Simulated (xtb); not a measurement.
boroxine (H$_{3}$B$_{3}$O$_{3}$), singlet, geometry from GFN2-xTB, atoms displaced at random by about 0.02 Å a coordinate.

xtb was given this input:
```
$ xtb mol.xyz --gfn 2 --opt --json

# file mol.xyz
9

B     -0.62959883     1.15863257     0.28678931
O     -1.29997526     0.02661112     0.22948253
B     -0.71782614    -1.14128857    -0.00368763
O      0.64168934    -1.19429515    -0.22814974
B      1.37275118    -0.04478198    -0.23522134
O      0.68107428     1.17097999     0.06393028
H     -1.16398730     2.21006828     0.43019422
H     -1.33984962    -2.16362093    -0.01458596
H      2.48594673    -0.06732504    -0.41894123
```

**Question.** What is the computed total energy at the end of the optimisation (GFN2-xTB run with xtb)?

**Answer.** -17.707117 Ha

**Question.** What dipole moment does GFN2-xTB give?

**Answer.** 0.01 D

**Question.** Predict the HOMO-LUMO gap from GFN2-xTB.

**Answer.** 5.68 eV
